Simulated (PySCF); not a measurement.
C₄H₇NSi, SMILES C1=C[SiH2]C=NC1.

Coordinates come from a PBE0-D3(BJ)/def2-SVP optimisation. This is a generated structure with no PubChem entry under its InChIKey; it may be hypothetical. The values are those of a single conformer.

Two levels are set side by side: TDA-PBE/def2-SVPD (PySCF) and TDA-ωB97X/def2-SVPD (PySCF). Vertical, same geometry. The lowest singlet is HOMO→LUMO 88 % with PBE and HOMO→LUMO 92 % with the other functional; states are paired by order. Differences are taken from unrounded values.

| quantity | TDA-ωB97X |
|---|---|
| lowest singlet excitation (eV) | 4.22 |
| lowest triplet excitation (TDA) (eV) | 3.41 |

**Question.** What does TDA-PBE give, and how far is it from TDA-ωB97X? (The exact figures need the calculation; the answer reports its results.)

**Answer.** 
```tsv
quantity	TDA-PBE	TDA-PBE minus TDA-ωB97X
lowest singlet excitation (eV)	3.77	-0.45
lowest triplet excitation (TDA) (eV)	3.05	-0.36
```

Functionals without exact exchange tend to place singlet excitations lower, as here. Differences between two approximate levels are no errors against the true value.

Rough cost on one machine, each run with all the roots and properties that it gave: TDA-ωB97X against TDA-PBE about 5 times.
